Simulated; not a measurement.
Values are calculated unless marked as measured or tabulated.
The uranium ion U+, configuration [Rn] 5f3 7s2.

Code: a radial shooting solver on a logarithmic mesh with Libxc functionals. Model: Dirac Kohn-Sham, PBEsol, spin-unpolarised, spherical densities, point nucleus; open shells are shared between the two j in proportion to 2j + 1; speed of light set to 171.295 atomic units (1.25 times the physical value, a model run).

Energy parts (Ry):
total: -54105.2190
kinetic: 60601.5475
electron-nucleus: -134303.4594
Hartree: 20502.8989
exchange-correlation: -906.2060

Orbitals (lengths in bohr, moments of r in powers of bohr; r(90%) holds 90 % of the orbital's charge):
| orbital | occ. | eigenvalue (Ry) | <r^2> | <1/r> | r(90%) |
|---|---|---|---|---|---|
| 1s1/2 | 2 | -8027.184 | 0.0002989 | 108.2 | 0.0268 |
| 2s1/2 | 2 | -1455.275 | 0.004473 | 26.63 | 0.0956 |
| 2p1/2 | 2 | -1405.313 | 0.003169 | 26.61 | 0.0837 |
| 2p3/2 | 4 | -1247.880 | 0.003909 | 22.39 | 0.0919 |
| 3s1/2 | 2 | -367.6094 | 0.02810 | 10.02 | 0.230 |
| 3p1/2 | 2 | -344.1868 | 0.02541 | 9.950 | 0.222 |
| 3p3/2 | 4 | -308.1723 | 0.02922 | 8.832 | 0.237 |
| 3d3/2 | 4 | -268.3672 | 0.02199 | 8.755 | 0.212 |
| 3d5/2 | 6 | -260.0403 | 0.02303 | 8.484 | 0.217 |
| 4s1/2 | 2 | -93.56881 | 0.1288 | 4.397 | 0.483 |
| 4p1/2 | 2 | -82.91356 | 0.1288 | 4.301 | 0.487 |
| 4p3/2 | 4 | -73.57039 | 0.1459 | 3.909 | 0.517 |
| 4d3/2 | 4 | -55.44014 | 0.1451 | 3.741 | 0.525 |
| 4d5/2 | 6 | -53.47803 | 0.1507 | 3.646 | 0.535 |
| 4f5/2 | 6 | -29.17883 | 0.1438 | 3.390 | 0.543 |
| 4f7/2 | 8 | -28.64758 | 0.1465 | 3.353 | 0.548 |
| 5s1/2 | 2 | -21.04523 | 0.5511 | 1.988 | 0.991 |
| 5p1/2 | 2 | -16.92040 | 0.6008 | 1.886 | 1.04 |
| 5p3/2 | 4 | -14.70627 | 0.6811 | 1.737 | 1.11 |
| 5d3/2 | 4 | -8.21616 | 0.8628 | 1.522 | 1.27 |
| 5d5/2 | 6 | -7.83820 | 0.8981 | 1.486 | 1.29 |
| 5f5/2 | 1.28571 | -0.99091 | 2.312 | 0.9680 | 2.21 |
| 5f7/2 | 1.71429 | -0.94650 | 2.397 | 0.9523 | 2.25 |
| 6s1/2 | 2 | -3.67016 | 2.693 | 0.8450 | 2.20 |
| 6p1/2 | 2 | -2.49273 | 3.389 | 0.7486 | 2.50 |
| 6p3/2 | 4 | -2.12907 | 3.950 | 0.6864 | 2.70 |
| 7s1/2 | 2 | -0.69394 | 16.66 | 0.3234 | 5.51 |

The highest occupied level is 7s1/2 at -9.442 eV. The density falls to 0.001 e/bohr^3 at r = 5.10 bohr.

Timing: the calculation behind this took 0.3 s of wall time on one thread (processor not recorded).
